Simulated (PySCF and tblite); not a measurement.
Values are calculated unless marked as measured or tabulated.
C7H8, numbered as in [CH:1]#[C:2][C@@H:3]1[CH:4]=[CH:5][CH2:6][CH2:7]1.

First level. Free energies: PBE0-D3(BJ)/def2-SVP (IEF-PCM, tetrahydrofuran) on GFN2-xTB structures plus GFN2-xTB thermal terms, symmetry and mirror images included. Conformers within 2.5 kcal/mol (GFN2-xTB free energy) were kept, 3 at most. GIAO shieldings: mPW1PW91/pcSseg-1 (IEF-PCM, tetrahydrofuran). Shifts are against TMS (¹H), TMS (¹³C) at the same level; of two unlike H on one atom, a is the less shielded. Programs: PySCF with density fitting and tblite.

It gives, at 298.15 K, with 2 conformers (largest weight 62 %): ¹H: 6.14 (H5, 1H), 5.88 (H4, 1H), 3.72 (H3, 1H), 2.70 (H6a, 1H), 2.59 (H6b, 1H), 2.43 (H7a, 1H), 2.01 (H7b, 1H), 1.89 (H1, 1H) ppm. ¹³C: 142.4 (C5), 139.2 (C4), 94.2 (C2), 75.6 (C1), 39.0 (C3), 37.6 (C6), 35.5 (C7) ppm.

Second level: GFN2-xTB geometries, energies M06-2X/cc-pVDZ (IEF-PCM, acetonitrile), shieldings WP04/pcSseg-1 (IEF-PCM, acetonitrile), on up to 3 of the same conformers.

(1) How do the averaged shifts change?

Shifts are unscaled: against experiment ¹³C can be off by 15 ppm or more and ¹H by 0.8 ppm.

## Answers

(1) 
```tsv
signal	first	second	change (ppm)
H1	1.89	1.74	-0.15
H3	3.72	3.63	-0.09
H4	5.88	5.64	-0.24
H5	6.14	5.88	-0.25
H6a	2.70	2.60	-0.11
H6b	2.59	2.51	-0.08
H7a	2.43	2.34	-0.10
H7b	2.01	1.97	-0.04
C1	75.6	68.7	-6.9
C2	94.2	87.1	-7.1
C3	39.0	41.6	2.6
C4	139.2	138.0	-1.1
C5	142.4	141.4	-1.0
C6	37.6	39.5	1.9
C7	35.5	37.8	2.3
```

The largest weight becomes 62 %.
